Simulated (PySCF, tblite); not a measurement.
C5H14N2Si.
Bonds: C1–Si2, Si2–C3, Si2–N4, N4–N5, N5–C6, C6–C7, C7–C8, C6–C8. Hydrogens: H9, H10, H11 on C1; H12 on Si2; H13, H14, H15 on C3; H16 on N4; H17 on N5; H18 on C6; H19, H20 on C7; H21, H22 on C8.

The geometry is computed with GFN2-xTB (gas phase).

**Question.** Give the optimised bond lengths and angles.

**Answer.** 
```tsv
bond	length (bohr)
C1–Si2, Si2–C3	3.585
Si2–N4	3.273
N4–N5	2.685
N5–C6	2.714
C6–C7, C6–C8	2.832
C7–C8	2.831
C1–H9 and 5 like bonds	2.051
Si2–H12	2.798
N4–H16	1.910
N5–H17	1.922
C6–H18	2.062
C7–H19, C8–H21	2.039
C7–H20, C8–H22	2.038
```

Bonds in one row agree within 0.02 bohr and their mean is given. A selection of angles:
```tsv
angle	degrees
C1–Si2–C3	112.4
C1–Si2–N4	105.0
Si2–N4–N5	125.0
N4–N5–C6	113.7
N5–C6–C7	117.0
C7–C6–C8	60.0
C6–C7–C8	60.1
H16–N4–Si2	118.6
H16–N4–N5	108.8
H17–N5–N4	106.9
H17–N5–C6	110.1
```

Torsions: C1–Si2–N4–N5 168° (antiperiplanar); Si2–N4–N5–C6 64° (synclinal); N4–N5–C6–C7 154° (antiperiplanar); N5–C6–C7–C8 -107° (anticlinal); N5–C6–C8–C7 107° (anticlinal). The mirror-image conformer, all signs reversed, is as good.

N5 (hydrazine nitrogen) is pyramidal (angles 113.7°, 110.1° and 106.9°, sum 330.6°, 0.40 Å off the plane of its three neighbours). N4 (hydrazine nitrogen) has angles 125.0°, 118.6° and 108.8°, sum 352.4°, 0.21 Å off the plane of its three neighbours. All 3 C–C bonds measure 1.497 to 1.500 Å. Of the pairs four or more bonds apart, Si2···H18 is among the closest relative to their van der Waals radii: 3.06 Å, 93 % of the sum of Bondi's values. The 3-membered ring C6–C7–C8 has internal angles of 59.9° to 60.1°. Si2 (SiH silicon) is distorted tetrahedral (angles from 105.0° to 116.4°).

Point group: C1 (no symmetry element, even within 0.4 Å). Its GFN2-xTB frequencies are all real (lowest 40 cm⁻¹). One conformer, not necessarily the lowest. 3 starts were optimised and ended at 0.00, 0.98 and 1.38 kcal/mol (GFN2-xTB); the lowest of these is shown.

Timing: one of the runs behind this, the PBE0/pcSseg-1 NMR shielding run (22 atoms in its input), needed 2 min of wall time on one thread (processor not recorded).
